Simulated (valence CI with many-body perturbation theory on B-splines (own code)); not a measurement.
Values are calculated unless marked as measured or tabulated.
## Hyperfine factors and g values of Rf XCIX

Level of theory: relativistic CI+MBPT: four valence electrons over a frozen Dirac-Fock core [He], a basis of 11 s, 11 p, 9 d, 7 f, 5 g, 2 h, 1 i functions for each j, with the one-electron correlation potential Σ1, the two-electron term Σ2, the three-electron term Σ3, Breit, model QED; selected CI, second order for the rest (own B-spline code, finite nucleus).

The last digits are not significant, and no measured levels were compared; by estimate large intervals hold to a few tenths of a per cent, small ones and those within an open d or f shell to about a per cent.

A/g_I is the dipole constant over the nuclear g factor μ/I (μ in nuclear magnetons, uniformly magnetised nucleus), B/Q the quadrupole constant per barn. Both hold the static response of the core; the bare values leave it out. Large factors of s and p1/2 electrons are usually good to 5 to 10 %; those of open d and f shells near neutrality can be off by tens of per cent, and small factors of p3/2, d and f electrons come from cancelling terms and can be off by a factor of two or in sign, in half-filled shells by more. B is blank for J = 1/2, where it vanishes, and for nearly pure S terms. Energies count from the lowest level. Levels with J = 0 are left out.

Levels are named by their leading jj configuration (3d3/2^4 stands for four electrons in 3d with j = 3/2), which in mixed levels can hold well under half, so a name can repeat and another be missing. Letters in brackets count levels of one name in rising energy.

| Level | E (Ry) | g | A/g_I (MHz) | A/g_I bare | B/Q (MHz/b) | B/Q bare |
| --- | --- | --- | --- | --- | --- | --- |
| (2s^2 2p1/2 2p3/2) J=1 | 548.9 | 1.437 | -1.11e+07 | -1.10e+07 | 2810000 | 2810000 |
| (2s^2 2p1/2 2p3/2) J=2 | 549.8 | 1.084 | 1.63e+07 | 1.63e+07 | 5490000 | 5500000 |
| (2s 2p1/2^2 2p3/2) J=2 | 588.2 | 1.426 | 3.97e+07 | 3.94e+07 | 5530000 | 5540000 |
| (2s 2p1/2^2 2p3/2) J=1 | 599.0 | 1.096 | -3.46e+07 | -3.41e+07 | 2950000 | 2960000 |
| (2s^2 2p3/2^2) J=2 | 1105.0 | 1.257 | 2640000 | 2680000 | 120000 | 120000 |
| (2s 2p1/2 2p3/2^2) J=2 [a] | 1135.1 | 1.512 | 2.59e+07 | 2.57e+07 | 374000 | 374000 |
| (2s 2p1/2 2p3/2^2) J=3 | 1138.1 | 1.246 | 3.66e+07 | 3.64e+07 | -7240 | -7300 |
| (2s 2p1/2 2p3/2^2) J=2 [b] | 1150.4 | 1.000 | -3780000 | -3550000 | -261000 | -261000 |
| (2s 2p1/2 2p3/2^2) J=1 [a] | 1150.4 | 1.276 | -4.48e+07 | -4.44e+07 | -1210000 | -1210000 |
| (2s 2p1/2 2p3/2^2) J=1 [b] | 1150.9 | 1.223 | 1.01e+08 | 1.00e+08 | 903000 | 905000 |
| (2p1/2^2 2p3/2^2) J=2 | 1192.0 | 1.262 | 2480000 | 2600000 | 117000 | 118000 |
| (2s 2p3/2^3) J=2 | 1699.0 | 1.409 | 4.01e+07 | 3.98e+07 | -5690000 | -5700000 |
| (2s 2p3/2^3) J=1 | 1709.7 | 1.107 | -3.49e+07 | -3.45e+07 | -2660000 | -2660000 |
| (2p1/2 2p3/2^3) J=1 | 1745.2 | 1.437 | -1.13e+07 | -1.11e+07 | -2810000 | -2810000 |
| (2p1/2 2p3/2^3) J=2 | 1746.1 | 1.080 | 1.63e+07 | 1.64e+07 | -5730000 | -5740000 |
| (2s^2 2p1/2 3s) J=1 | 1806.8 | 1.253 | 5.09e+07 | 5.06e+07 | -24900 | -25000 |
| (2s^2 2p1/2 3p1/2) J=1 | 1817.4 | 0.585 | 3.77e+07 | 3.77e+07 | -5760 | -5770 |
| (2s 2p1/2^2 3s) J=1 | 1843.8 | 1.933 | 9.78e+07 | 9.69e+07 | 4810 | 4820 |
| (2s 2p1/2^2 3p1/2) J=1 | 1855.9 | 1.265 | 8.47e+07 | 8.40e+07 | -9250 | -9260 |
| (2s^2 2p1/2 3p3/2) J=2 | 1982.6 | 1.114 | 1.50e+07 | 1.50e+07 | 1830000 | 1830000 |
| (2s^2 2p1/2 3p3/2) J=1 | 1982.8 | 1.489 | -1.34e+07 | -1.33e+07 | 925000 | 925000 |
| (2s^2 2p1/2 3d3/2) J=2 | 1989.9 | 0.712 | 1.48e+07 | 1.48e+07 | 359000 | 361000 |
| (2s^2 2p1/2 3d3/2) J=1 | 1992.0 | 0.821 | -1.38e+07 | -1.38e+07 | 176000 | 176000 |
| (2s 2p1/2^2 3p3/2) J=2 | 2019.8 | 1.449 | 3.73e+07 | 3.69e+07 | 1800000 | 1800000 |
| (2s 2p1/2^2 3p3/2) J=1 | 2021.0 | 1.148 | -3.69e+07 | -3.65e+07 | 931000 | 932000 |
| (2s^2 2p1/2 3d5/2) J=3 | 2026.8 | 1.067 | 9750000 | 9730000 | 330000 | 331000 |
| (2s^2 2p1/2 3d5/2) J=2 | 2026.9 | 1.279 | -8140000 | -8130000 | 315000 | 316000 |
| (2s 2p1/2^2 3d3/2) J=1 | 2027.5 | 0.480 | -3.74e+07 | -3.71e+07 | 171000 | 172000 |
| (2s 2p1/2^2 3d3/2) J=2 | 2027.7 | 1.057 | 3.83e+07 | 3.79e+07 | 337000 | 339000 |
| (2s 2p1/2^2 3d5/2) J=3 | 2063.3 | 1.294 | 2.55e+07 | 2.52e+07 | 325000 | 326000 |
| (2s 2p1/2^2 3d5/2) J=2 | 2065.0 | 1.043 | -2.51e+07 | -2.49e+07 | 261000 | 263000 |

The calculation behind this took 2.7 min of wall time on one thread of Arm Neoverse V1. The host was shared with other jobs.
